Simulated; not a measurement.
Computed with an electronic-structure code on PBE0-D4/def2-TZVP structures; ΔE is electronic, products minus reactants. CCSD(T)/CBS adds triple-zeta CCSD(T) − MP2 to the extrapolated MP2 energy (def2 sets, frozen cores). This one scheme is used for every species. DFT in def2-TZVPP. HSE06 is defined as in plane-wave codes. Each species was taken in one conformer, which may not be the lowest.

Consider the hydrogenolysis of the Si–C bond: `CNB[SiH2]C` + H₂ → `CNB[SiH3]` + CH₄.

Question: Is it downhill or uphill in electronic energy at CCSD(T)/CBS, and by how much? (Best estimate.)

Answer: The calculation gave: Downhill: ΔE = -31.4 kJ/mol.

Question: What do these levels give: LDA (SPW92), r2SCAN-D4, r2SCANh-D4, HSE06-D4, ωB97X-V, B2PLYP, LC-ωPBE, RPA@PBE/def2-TZVPP, MP2/def2-TZVPP, SCS-MP2/def2-TZVPP, CCSD(T)/def2-TZVPP, SCS-MP2/def2-QZVPP? (An estimate is asked.)

Answer: the program gave: LDA (SPW92) -31.0, r2SCAN-D4 -31.4, r2SCANh-D4 -32.2, HSE06-D4 -33.3, ωB97X-V -34.3, B2PLYP -39.1, LC-ωPBE -36.9, RPA@PBE/def2-TZVPP -35.4, MP2/def2-TZVPP -28.9, SCS-MP2/def2-TZVPP -34.8, CCSD(T)/def2-TZVPP -34.3, SCS-MP2/def2-QZVPP -33.1 kJ/mol.

Largest T1 diagnostic among the species: 0.014.

In def2-TZVPP, CCSD(T) changes the Hartree–Fock value by +20.9 kJ/mol (the triples alone add +3.8 kJ/mol) and MP2 changes it by +26.3 kJ/mol. The D4 term adds +8.8 kJ/mol with B3LYP and +5.0 kJ/mol with PBE0; it sums over pairs of atoms, weighted by their polarisabilities, and B3LYP, whose exchange is more repulsive, gets the larger term.

B3LYP here is the variant with VWN-RPA as its local correlation; programs differ in this.

Wall times of runs on species here (2 to 15 atoms): PBE0-D4/def2-TZVPP single point (4 runs), 0.05 to 4.3 s each on 2 to 4 threads; CCSD(T)/def2-QZVPP single point (2 runs), 0.15 to 4.8 s each on 2 threads; PBE0-D4/def2-TZVP relaxation (4 runs), 0.15 to 38 s each on 2 to 4 threads; CCSD(T)/def2-TZVPP single point (4 runs), 0.1 s to 9.9 min each on 2 to 4 threads. They ran on Arm Neoverse V1 or Intel Xeon Platinum 8581C (where recorded). Some hosts were shared, so the times are rough. The program was a development build.
